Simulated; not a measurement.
Species: C$_{3}$H$_{8}$Si, SMILES `C[SiH]1CC1` (charge 0, multiplicity 1).

Task: Give a relaxed geometry from PBE0-D3(BJ)/def2-TZVP.

Result: This is not unique; one that fits is the end point of this relaxation (other conformers can exist; outside a Z-matrix the atoms follow the SMILES, hydrogens last).
Z-matrix (Å, degrees):
```
Si
H 1 1.4812
C 1 1.8440 2 117.68
H 3 1.0851 1 120.00 2 -2.91
H 3 1.0858 4 112.32 1 148.42
C 3 1.5512 4 116.08 5 136.53
H 6 1.0851 3 116.10 4 0.00
H 6 1.0858 7 112.32 3 136.52
C 1 1.8621 2 114.98 6 151.66
H 9 1.0920 1 109.80 2 179.97
H 9 1.0923 10 108.22 1 -121.50
H 9 1.0923 10 108.20 11 -117.00
```
